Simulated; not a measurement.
A set of 12 reactions (hydrolysis), with CCSD(T)/CBS values in kJ/mol:

```csv
reaction,ΔE
`CB(F)[SiH2]F` + H₂O → `CB(O)F` + `F[SiH3]`,-175.6
`[CH3][AlH][CH2][TeH]` + H₂O → `OC[TeH]` + `[CH3][AlH2]`,132.5
`CBC[SeH]` + H₂O → `OC[SeH]` + `BC`,126.9
`N#CB(F)F` + H₂O → `OB(F)F` + `C#N`,-99.5
`C[Si@H](F)[C@@H](F)Cl` + H₂O → `C[SiH](O)F` + `FCCl`,-126.0
`C[O][W](=[S])(=[S])[N](C)C` + H₂O → `C[N](C)[W]([OH])(=[S])=[S]` + CH₃OH,17.7
`[NH2][Al]([Cl])[Cl]` + H₂O → `[OH][Al]([Cl])[Cl]` + NH₃,-36.9
`NCc1ccccc1` + H₂O → `OCc1ccccc1` + NH₃,14.1
`C#CC(=O)O` + H₂O → `O=C(O)O` + `C#C`,-22.0
`FC1([SiH3])C=C1` + H₂O → `OC1(F)C=C1` + SiH₄,45.0
`CCC(C)Cl` + H₂O → `CC(O)Cl` + `CC`,41.3
`C=C(Cl)[SiH2][AlH2]` + H₂O → `C=C(O)Cl` + `[AlH2][SiH3]`,85.4
```

Computed with an electronic-structure code on PBE0-D4/def2-TZVP structures; ΔE is electronic, products minus reactants. CCSD(T)/CBS adds triple-zeta CCSD(T) − MP2 to the extrapolated MP2 energy (def2 sets, frozen cores). This one scheme is used for every species. Functionals use def2-TZVPP. B3LYP here is the variant with VWN-RPA as its local correlation; programs differ in this. Elements past krypton have def2 core potentials. For Se, Te, W outer-core shells are correlated without core-valence functions, which leaves a few kJ/mol of doubt a bond. Scalar relativity is left out up to krypton. One conformer a species, not always the lowest. Close contacts that the SMILES don't draw, and that count in the energies: Te···Al 2.86 Å in `[CH3][AlH][CH2][TeH]`; Se···B 2.35 Å in `CBC[SeH]`; Al···Cl 2.59 Å in `C=C(Cl)[SiH2][AlH2]`.

(1) Give the mean, mean absolute and largest difference (level minus CCSD(T)/CBS, kJ/mol) for: PBE-D4, PBE0-D4, B3LYP-D4, ωB97X-V, ωB97M-V, B2PLYP, PBE, r2SCAN, PBE0, HF/def2-TZVPP, SCS-MP2/def2-TZVPP, CCSD(T)/def2-TZVPP, SCS-MP2/def2-QZVPP, HF/CBS(def2). (Estimate.)

The largest T1 diagnostic in the set is 0.021, for `C[N](C)[W]([OH])(=[S])=[S]` (customary mark 0.02).

CCSD(T)/CBS is a level of theory with its own doubt, and the functionals carry their triple-zeta basis error, so these figures describe this set and don't rank the functionals.

Results:

(1) Computed: 
```json
{"level": "PBE-D4", "mean": "-3.1", "mean absolute": "8.1", "largest": "-17.3"}
{"level": "PBE0-D4", "mean": "-4.5", "mean absolute": "6.1", "largest": "-13.8"}
{"level": "B3LYP-D4", "mean": "-7.9", "mean absolute": "7.9", "largest": "-20.9"}
{"level": "ωB97X-V", "mean": "-10.0", "mean absolute": "10.0", "largest": "-20.9"}
{"level": "ωB97M-V", "mean": "-7.5", "mean absolute": "7.5", "largest": "-13.0"}
{"level": "B2PLYP", "mean": "-9.9", "mean absolute": "9.9", "largest": "-18.8"}
{"level": "PBE", "mean": "-7.3", "mean absolute": "10.4", "largest": "-23.6"}
{"level": "r2SCAN", "mean": "-8.9", "mean absolute": "8.9", "largest": "-19.7"}
{"level": "PBE0", "mean": "-8.4", "mean absolute": "8.8", "largest": "-21.6"}
{"level": "HF/def2-TZVPP", "mean": "-24.8", "mean absolute": "24.8", "largest": "-45.1"}
{"level": "SCS-MP2/def2-TZVPP", "mean": "-5.2", "mean absolute": "5.3", "largest": "-12.0"}
{"level": "CCSD(T)/def2-TZVPP", "mean": "-4.5", "mean absolute": "4.5", "largest": "-8.7"}
{"level": "SCS-MP2/def2-QZVPP", "mean": "-2.6", "mean absolute": "3.0", "largest": "-8.9"}
{"level": "HF/CBS(def2)", "mean": "-24.3", "mean absolute": "24.3", "largest": "-45.0"}
```

Wall-clock times of runs on species here (3 to 17 atoms): PBE-D4/def2-TZVPP single point (36 runs), 0.25 to 13 s each on 2 to 4 threads, plus one NVIDIA H100 GPU for 4 of the runs; B3LYP-D4/def2-TZVPP single point (36 runs), 0.25 to 9 s each on 2 to 4 threads, plus one NVIDIA H100 GPU for 4 of the runs; wB97X-V/def2-TZVPP single point (36 runs), 0.5 to 15 s each on 2 to 4 threads, plus one NVIDIA H100 GPU for 4 of the runs; CCSD(T)/def2-QZVPP single point (13 runs), 1.4 s to 6.2 min each on 2 to 4 threads, plus one NVIDIA H100 GPU for 2 of the runs; PBE0-D4/def2-TZVP relaxation (35 runs), 0.8 s to 1.8 min each on 2 to 4 threads, plus one NVIDIA H100 GPU for 4 of the runs; PBE0-D4/def2-TZVP vibrational analysis (29 runs), 0.8 s to 9 min each on 2 to 4 threads, plus one NVIDIA H100 GPU for 2 of the runs. They ran on various AMD EPYC, Arm Neoverse and Intel Xeon processors (where recorded). Some hosts and some GPUs were shared with other jobs. The program was a development build.
